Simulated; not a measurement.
`C[O][Al]([SH])[Br]` + `[Cl][Sn][Br]` → `[SH][Al]([Br])[Br]` + `C[O][Sn][Cl]`  (redistribution)

Program: an electronic-structure code. Geometries: PBE0-D4/def2-TZVP. ΔE: electronic, gas phase. CBS: MP2 limit from def2 TZ/QZ plus the TZ coupled-cluster correction, frozen cores. DFT in def2-TZVPP. HSE06 is defined as in plane-wave codes. Elements past krypton have def2 core potentials. For Br, Sn outer-core shells are correlated without core-valence functions, which leaves a few kJ/mol of doubt a bond. Scalar relativity is left out up to krypton. Each species was taken in one conformer, which may not be the lowest.

| level | ΔE (eV) |
| --- | --- |
| HSE06-D4 | 0.49 |
| MP2/CBS(def2) | 0.41 |

What does CCSD(T)/CBS give? (Estimate.)

Computed: +0.43 eV. The listed levels differ from it by 0.06, -0.02 eV.

What do rigid-rotor, harmonic-oscillator terms from PBE0-D4/def2-TZVP frequencies (298.15 K, 1 bar) make of the CCSD(T)/CBS value? (An estimate is asked.)

The calculation gave: ΔZPE = -0.01 eV, ΔH = +0.42 eV, ΔS = -7 J/(mol·K), ΔG = +0.44 eV.

Largest T1 diagnostic among the species: 0.017.

Leaving LDA and LC-ωPBE aside and taking each functional with its dispersion term where it has one, the values, not all of them listed here, spread over 0.18 eV, from revPBE-D4 to BHLYP-D4. The D4 term adds −0.03 eV with B3LYP and −0.02 eV with PBE0; it sums over pairs of atoms, weighted by their polarisabilities, and B3LYP, whose exchange is more repulsive, gets the larger term.

B3LYP here is the variant with VWN-RPA as its local correlation; programs differ in this.

CCSD(T)/CBS has its own doubt, a few kJ/mol and more with outer-core shells, so smaller differences from it don't rank the levels.

Wall-clock times of runs on species here (3 to 9 atoms): revPBE-D4/def2-TZVPP single point (4 runs), 0.8 to 1.9 s each; LC-wPBE/def2-TZVPP single point (3 runs), 1.3 to 2 s each; PBE0-D4/def2-TZVPP single point (4 runs), 1.4 to 3.2 s each; HSE06-D4/def2-TZVPP single point, 3.6 s; PBE0-D4/def2-TZVP relaxation (4 runs), 9 to 45 s each; PBE0-D4/def2-TZVP vibrational analysis (4 runs), 18 s to 2.3 min each. They ran on 4 threads of various Arm Neoverse and Intel Xeon processors (where recorded). Some hosts were shared, and the program was a development build.
